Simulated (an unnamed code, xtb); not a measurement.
PBE against PBE0 for GeI2, multiplicity 1. Each level is taken at its own relaxed geometries (xtb for GFN2-xTB; the unnamed code for the rest; where no basis is named, def2-TZVP with def2 ECPs; correlated levels with the program's default frozen cores; DFT functionals carry a dispersion term only where D3 is named).

The structure compared is the lowest at PBE0 among those that both levels reach and that pass the checks made (modes over 15 cm⁻¹, clear bonding, no singlet with degenerate open orbitals and, where defined, T1 under 0.022 for singlets or 0.03 for open shells and <S²> within 0.1 of the pure value). Its geometry at PBE0:

```xyz
3

Ge     0.0690    -0.0418     1.0653
I      0.9863    -1.6810    -0.6655
I     -1.0553     1.7228    -0.3998
```
Charge 0, spin multiplicity 1.

| quantity | GFN2-xTB | PBE | PBE0 | MP2 | PBE − PBE0 |
|---|---|---|---|---|---|
| lost Ge–I; formed I–I (bonds: 1 Ge–I, 1 I–I) (Cs) above [I][Ge][I] (C2v) (kcal/mol) | - | 50.3 | 57.6 | - | -7.3 |
| mean I–Ge bond (Å) | 2.570 | 2.581 | 2.554 | 2.527 | +0.026 |
| highest mode (cm⁻¹) | 250 | 224 | 236 | 246 | -12 |
| harmonic zero-point energy (kcal/mol) | 0.82 | 0.74 | 0.78 | 0.81 | -0.04 |

A dash: that level gave no like point that passes the checks.

Energy differences are electronic, without zero-point terms. The ab initio and DFT runs are restricted. MP2 started from a stationary point reached with PBE0/def2-TZVP with def2 ECPs. Only some starts were tried; other isomers or loose complexes may lie lower. Modes are matched by rank, not by symmetry. 

PBE0 is itself an approximate functional, so these are differences between two approximations. Differences are taken before rounding.
Bonds are judged by distance (1.2 times the sum of covalent radii, 1.32 for bridging hydrogen, 1.5 where pieces are held stiffly; atoms across a flat four-ring of two O, N, S or halogen bridges, and doubly bridged s-block atoms, are not joined).
